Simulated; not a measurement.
Neutral scandium, 21 electrons, occupied as [Ar] 3d1 4s2.

Method: scalar-relativistic Kohn-Sham, MS2 meta-GGA, spin-polarised, spherical densities, finite nucleus; open shells are filled with parallel spins first; meta-GGA in the generalised Kohn-Sham scheme; Fermi nuclear charge, rms radius 3.5459 fm; computed with a radial shooting solver on a logarithmic mesh with Libxc functionals.

Energy parts (hartree):
part                       energy
total                  -764.24519
kinetic                 770.04426
electron-nucleus      -1814.94319
Hartree                 319.72015
exchange-correlation    -39.06641

Orbitals (lengths in bohr, moments of r in powers of bohr; <r^-3> diverges for s and p1/2; r(90%) holds 90 % of the orbital's charge):
orbital  occ.  eigenvalue (hartree)   <1/r>  <r^-3>  r(90%)     <r^2>
1s down     1             -162.0504   20.78       -   0.130  0.007161
1s up       1             -162.0502   20.78       -   0.130  0.007161
2s up       1             -17.66214   4.316       -   0.531    0.1383
2s down     1             -17.65582   4.318       -   0.531    0.1381
2p up       3             -14.36063   4.197   222.9   0.506    0.1168
2p down     3             -14.35445   4.199   223.1   0.505    0.1166
3s up       1              -2.11772   1.298       -    1.60     1.322
3s down     1              -2.08941   1.298       -    1.60     1.322
3p up       3              -1.28363   1.168   24.13    1.79     1.600
3p down     3              -1.25152   1.169   24.16    1.79     1.599
4s up       1              -0.16199  0.3436       -    5.52     15.70
4s down     1              -0.15280  0.3295       -    5.71     16.77
3d up       1              -0.11929  0.7545   1.338    3.40     4.859
3d down     0              -0.08513  0.7232   1.259    3.86     5.976

The highest occupied level is 3d up at -3.246 eV. Spin moment in Bohr magnetons: 1. For comparison, the ionisation energy in NIST's Atomic Spectra Database is 6.561 eV (measured). In exact Kohn-Sham theory the highest level is minus the ionisation energy, but local and semilocal functionals leave it too shallow, through self-interaction and a potential that decays too fast; potentials with the right tail come closer. The density falls to 0.001 e/bohr^3 at r = 5.01 bohr.

Time and hardware: the calculation behind this needed 0.18 s on one thread of Arm Neoverse V2. The host was shared, so the time is rough.
